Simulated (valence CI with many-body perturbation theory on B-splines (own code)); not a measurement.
Results of a calculation; reference values are marked as such.
# Level structure of Cm³²⁺

Method: valence CI with perturbative core correlation (CI+MBPT): four valence electrons over a frozen Dirac-Fock core [Kr] 4d10 4f14, a basis of 11 s, 11 p, 9 d, 7 f, 5 g, 2 h, 1 i functions for each j, with the one-electron correlation potential Σ1, the two-electron term Σ2, the three-electron term Σ3, Breit, model QED; selected CI, second order for the rest (own B-spline code, finite nucleus).

No measured spectrum was set against this ion. As an estimate, large intervals hold to a few tenths of a per cent, small ones and those within an open d or f shell to about a per cent. The list stops below the first excitations out of the core.

Levels 1 to 7 of 7, with energies above the lowest level, (5s^2 5p1/2^2) J=0. "Leading %" is the weight of the configuration and term that name the level; weights of strongly mixed levels are sums over their largest components and can fall short. In the jj column 3d3/2^4 stands for four electrons in 3d with j = 3/2.

```tsv
No.	Configuration	Term	J	E (cm⁻¹)	Leading %	Leading jj	g	Second component
1	5s2 5p2	3P	0	0	69	5s^2 5p1/2^2 (100 %)		31 % 5s2 5p2 1S
2	5s2 5p2	3P	1	728420	100	5s^2 5p1/2 5p3/2 (100 %)	1.498	
3	5s2 5p2	1D	2	750970	64	5s^2 5p1/2 5p3/2 (99 %)	1.174	35 % 5s2 5p2 3P
4	5s 5p3	3P°	2	1331500	47	5s 5p1/2^2 5p3/2 (98 %)	1.544	28 % 5s 5p3 5S°
5	5s 5p3	3D°	1	1406100	33	5s 5p1/2^2 5p3/2 (96 %)	1.100	27 % 5s 5p3 1P°
6	5s2 5p2	3P	2	1497400	64	5s^2 5p3/2^2 (99 %)	1.321	35 % 5s2 5p2 1D
7	5s2 5p2	1S	0	1546500	68	5s^2 5p3/2^2 (99 %)		31 % 5s2 5p2 3P
```

The ionisation energy to 5s2 5p 2P°_1/2 of the next ion comes out as 1140.2 eV (NIST: 1140 ± 60 eV (theoretical)). All 7 levels together are meant to be complete up to 1638300 cm⁻¹.

The run behind this took 1.7 min (wall time) on one thread of Arm Neoverse V1. The host was shared with other jobs, which can slow a run.
